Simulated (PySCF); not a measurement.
Start geometry of `[O+]#[C-]->[Ir](<-[PH3])(<-[C-]#[O+])<-[C-]#[O+]` (Ir(PH3)(CO)3) [radical] from GFN2-xTB (Å):
```
atom  x, y, z in Å
Ir1   -0.0469    0.1133   -0.5794
P2     0.1371   -0.3323    1.6570
H3     0.8785    0.4691    2.5095
H4     0.6975   -1.5174    2.1352
H5    -0.9689   -0.4210    2.4888
C6     1.5895    1.0639   -0.5215
O7     2.5833    1.6494   -0.4538
C8    -0.1821    0.4569   -2.4279
O9    -0.2663    0.6751   -3.5588
C10   -1.7024   -0.8042   -0.6252
O11   -2.7193   -1.3528   -0.6240
```

Question: What comes out of this run: PBE0-D3(BJ)/def2-SVP geometry optimisation, gas phase, def2 core potentials past Kr in PySCF 2.14.0?

Answer: 
```
atom  x, y, z in Å
Ir1   -0.125    0.242   -0.548
P2     0.296   -0.603    1.601
H3     1.134    0.115    2.493
H4     0.934   -1.871    1.707
H5    -0.777   -0.851    2.495
C6     1.214    1.613   -0.432
O7     2.012    2.436   -0.376
C8     0.135   -0.112   -2.400
O9     0.282   -0.297   -3.522
C10   -1.994   -0.205   -0.515
O11   -3.112   -0.467   -0.502
```

The energy falls by 9.2 kcal/mol over 16 energy and gradient evaluations, the largest force component goes from 0.0347 to 2.7e-04 Eh/bohr, and the atoms move by 0.698 Å rms after alignment. The bond that changes most is Ir1–P2 (ends: iridium bonded to 3 C and P; phosphorus bonded to Ir and 3 H), which lengthens by 0.059 Å. Bonds longer at the end by more than 0.005 Å: 7 of 10; shorter: 3. Among the angles that change most is P2–Ir1–C8, from 179.1° to 143.1°. Among the dihedrals that turn most is C10–Ir1–P2–H3, from -154° to -138°. Rotational constants go from 1323, 1304, 660.4 to 1195, 1168, 707.9 MHz. The orientation of the end geometry is arbitrary; only internal coordinates are fixed.

The run used 149 basis functions and 150 SCF cycles in all. Hardware: x86-64 server, one thread, shared host. Cost: 4.8 min of wall time.

PBE0-D3(BJ)/def2-SVP frequencies: not computed here. ⟨S²⟩ = 0.755 (exact for a doublet: 0.75).

Neither the SCF state along the optimisation nor the shape of the open-shell metal species was proved the lowest: other solutions of the same spin, or a structure of lower symmetry, can lie below.
